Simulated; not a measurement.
Reaction (redistribution): `C[Si](O)(S)BF` + `[SiH3]O[SiH2][SiH3]` → `FBO[SiH2][SiH3]` + `C[Si](O)([SiH3])S`

Program: an electronic-structure code. Geometries: PBE0-D4/def2-TZVP. ΔE: electronic, gas phase. CCSD(T)/CBS is the MP2 limit (def2-TZVPP, def2-QZVPP) plus CCSD(T) − MP2 in def2-TZVPP, frozen cores. Functionals use def2-TZVPP. B3LYP here is the variant with VWN-RPA as its local correlation; programs differ in this. One conformer a species, not always the lowest.

| level | ΔE (kJ/mol) |
| --- | --- |
| PBE-D4 | -90.9 |
| B3LYP-D4 | -80.5 |
| ωB97X-V | -80.2 |
| B3LYP | -79.0 |
| MP2/def2-TZVPP | -78.5 |
| HF/def2-QZVPP | -66.4 |
| HF/CBS(def2) | -66.1 |
| CCSD/CBS(def2) | -76.3 |

Question: What does CCSD(T)/CBS give? (Best estimate.)

Answer: Computed: -78.7 kJ/mol. The listed levels differ from it by -12.2, -1.8, -1.5, -0.3, 0.2, 12.3, 12.6, 2.4 kJ/mol.

Largest T1 diagnostic among the species: 0.013.

In def2-TZVPP, CCSD(T) changes the Hartree–Fock value by −11.8 kJ/mol (the triples alone add −2.4 kJ/mol) and MP2 changes it by −10.4 kJ/mol.

CCSD(T)/CBS has its own doubt, a few kJ/mol and more with outer-core shells, so smaller differences from it don't rank the levels.

Wall-clock times of runs on species here (11 to 13 atoms): PBE-D4/def2-TZVPP single point (4 runs), 1.9 to 3 s each on 2 to 4 threads, plus one NVIDIA H100 GPU for one of the runs; PBE0-D4/def2-TZVP vibrational analysis, 2.3 min on 4 threads. They ran on various AMD EPYC and Arm Neoverse processors (where recorded). Some hosts and some GPUs were shared, and the program was a development build.
